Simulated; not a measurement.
Results of a calculation; reference values are marked as such.
Problem. Species: U1.4+. Configuration: [Hg] 5f3 6p(1/2: 2, 3/2: 3.6) 7s2 (fractional occupations, a model configuration). Code: a radial shooting solver on a logarithmic mesh with Libxc functionals. Model: Dirac Kohn-Sham, PBE, spin-unpolarised, spherical densities, finite nucleus; open shells fill j = l - 1/2 first; Fermi nuclear charge, rms radius 5.8571 fm. Some entries of the table are withheld. Estimate them.

orbital  occ.  eigenvalue (eV)  <r^2> (bohr^2)
1s1/2       2        -115657.0       0.0002621
2s1/2       2        -21611.45             (1)
2p1/2       2        -20862.31        0.002657
2p3/2       4        -17035.62        0.003822
3s1/2       2        -5463.889         0.02497
3p1/2       2        -5118.140         0.02241
3p3/2       4        -4236.517         0.02853
3d3/2       4        -3680.486         0.02141
3d5/2       6        -3501.542         0.02304
4s1/2       2        -1400.435          0.1158
4p1/2       2        -1243.655          0.1155
4p3/2       4        -1013.838          0.1430
4d3/2       4        -761.8703             (2)
4d5/2       6        -719.5843             (3)
4f5/2       6        -388.5356          0.1453
4f7/2       8        -377.5214          0.1496
5s1/2       2        -319.6567          0.4993
5p1/2       2        -258.6916          0.5427
5p3/2       4        -204.4194          0.6728
5d3/2       4              (4)          0.8568
5d5/2       6              (5)          0.9132
6s1/2       2         -58.9755             (6)
6p1/2       2         -41.2310             (7)
6p3/2     3.6         -32.1355             (8)
5f5/2       3              (9)           2.468
5f7/2       0             (10)           2.613
7s1/2       2         -12.6618           14.05

Solution. 
(1) 2s1/2 <r^2> (bohr^2): 0.003861
(2) 4d3/2 <r^2> (bohr^2): 0.1425
(3) 4d5/2 <r^2> (bohr^2): 0.1513
(4) 5d3/2 eigenvalue (eV): -114.7485
(5) 5d5/2 eigenvalue (eV): -106.7031
(6) 6s1/2 <r^2> (bohr^2): 2.411
(7) 6p1/2 <r^2> (bohr^2): 3.006
(8) 6p3/2 <r^2> (bohr^2): 3.888
(9) 5f5/2 eigenvalue (eV): -15.0101
(10) 5f7/2 eigenvalue (eV): -14.1468

Time and hardware: the calculation behind this needed 0.23 s of wall time on one thread (processor not recorded).
